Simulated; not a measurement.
Reactions of BH₇Si₂, SMILES `[SiH3]B[SiH3]`.

Program: an electronic-structure code. Geometries: PBE0-D4/def2-TZVP. ΔE: electronic, gas phase. CCSD(T)/CBS adds triple-zeta CCSD(T) − MP2 to the extrapolated MP2 energy (def2 sets, frozen cores). This one scheme is used for every species, atoms too. Open shells (•) are unrestricted, without spin–orbit coupling. Spin–orbit coupling would lower the free atoms: a little for B, Si. Scalar relativity is left out up to krypton. One conformer a species, not always the lowest.

Problem. Order these by ΔE at CCSD(T)/CBS, lowest first. (Estimate.)
A. `[SiH3]B[SiH3]` + `N[SiH3]` → `[SiH3]BN[SiH3]` + SiH₄
B. `[SiH3]B[SiH3]` + CH₃NH₂ → `CNB[SiH3]` + SiH₄
C. `[SiH3]B[SiH3]` + `C[O][Zn][O][SiH3]` → `[SiH3][O][Zn][O][SiH3]` + `CB[SiH3]`
D. `[SiH3]B[SiH3]` + `CN[SiH3]` → `CN([SiH3])B[SiH3]` + SiH₄
E. `[SiH3]B[SiH3]` + `[SiH3]O[SiH2]O[SiH3]` → `[SiH3]O[SiH2][SiH3]` + `[SiH3]BO[SiH3]`
F. `[SiH3]B[SiH3]` + `BO` → `BOB[SiH3]` + SiH₄
G. `[SiH3]B[SiH3]` → B• + 7 H• + 2 Si•
H. `[SiH3]B[SiH3]` + `CNBF` → `FBN[SiH3]` + `CB[SiH3]`

Solution. C (-235.9 kJ/mol), B (-177.8 kJ/mol), D (-162.8 kJ/mol), A (-154.2 kJ/mol), H (-137.4 kJ/mol), F (-118.1 kJ/mol), E (-11.0 kJ/mol), G (+2912.2 kJ/mol).

Largest T1 diagnostic: 0.016, for `C[O][Zn][O][SiH3]`.

Wall-clock times of runs on species here: PBE0-D4/def2-TZVP vibrational analysis (16 runs), 9 s to 4.2 min each. They ran on 2 to 4 threads of various AMD EPYC, Arm Neoverse and Intel Xeon processors (where recorded), plus one NVIDIA H100 GPU for 2 of the runs. Some shared hosts and GPUs; development build.
